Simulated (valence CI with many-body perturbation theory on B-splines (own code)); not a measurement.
## Cf LIX: key properties

Level of theory: configuration interaction combined with many-body perturbation theory (CI+MBPT): four valence electrons over a frozen Dirac-Fock core [Kr], radial functions for each j: 7 s, 7 p, 8 d, 6 f, 4 g, 1 h, with the one-electron correlation potential Σ1, the two-electron term Σ2, the three-electron term Σ3, Breit, model QED; selected CI, second order for the rest, scaled by the run's own slope (own B-spline code, finite nucleus).

No measured spectrum was set against this ion. As an estimate, large intervals hold to a few tenths of a per cent, small ones and those within an open d or f shell to about a per cent. Excitations out of the core, of the other parity, are not computed and may begin above about 204 eV (a cautious bound); beyond it only levels of the ground parity were kept, without lifetimes.

Levels are named by their leading jj configuration (3d3/2^4 stands for four electrons in 3d with j = 3/2), which in mixed levels can hold well under half, so a name can repeat and another be missing.

Rates and lifetimes use the calculated energies. Strong lines usually hold to 10 to 20 %, long lifetimes can be off by a factor of two.

Problem. What is the ground level?

Solution. (4d3/2^4) J=0, composition 61 % 4d⁴ ³P + 22 % 4d⁴ ⁵D + 16 % 4d⁴ ¹S.

Problem. How well does LS coupling describe the low levels?

Solution. Among the lowest 20 levels the leading LS term, summed over configurations, holds 49 % on average. For single configurations the figures are 49 % in LS and 99 % in jj coupling. Terms mix most in the J = 2 level at 682680 cm⁻¹, where the leading one holds 24 %.

Problem. What is the ionisation energy?

Solution. 3748.5 eV; NIST lists 3747 ± 6 eV (theoretical).

Timing: the run behind this took 68 s of wall time on one thread of Intel Xeon at 2.3 GHz. The host was shared, so the time is rough.
